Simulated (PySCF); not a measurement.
Method: B3LYP-D3(BJ)/def2-TZVP // PBE0-D4/def2-TZVP in PySCF 2.14.0. Isolated molecules, 0 K electronic values unless said otherwise. One relaxed conformer stands for a flexible species; it need not be the lowest. B3LYP has the VWN-RPA correlation part, as in Gaussian. Delta-SCF ions had no search for a lower state. Excitations are Tamm–Dancoff values on a coarser integration grid. The basis has no diffuse functions, so Rydberg states are missing or too high.

Reference species (SMILES): `[C@H](O)(B)C` (neutral, multiplicity 1).

```yaml
vertical ionisation energy (Delta-SCF): 10.18 eV
S1–T1 gap (TDA): 0.35 eV
HOMO: -7.52 eV
```

Changed species: `CB(C)O` (C–B–O–H torsion 2°).

Give the shifts of the vertical ionisation energy (Delta-SCF), S1–T1 gap (TDA) and HOMO.

the vertical ionisation energy (Delta-SCF) increases by 0.48 eV, to 10.66 eV; the S1–T1 gap (TDA) increases by 0.16 eV, to 0.51 eV; the HOMO drops by 0.69 eV, to -8.21 eV.
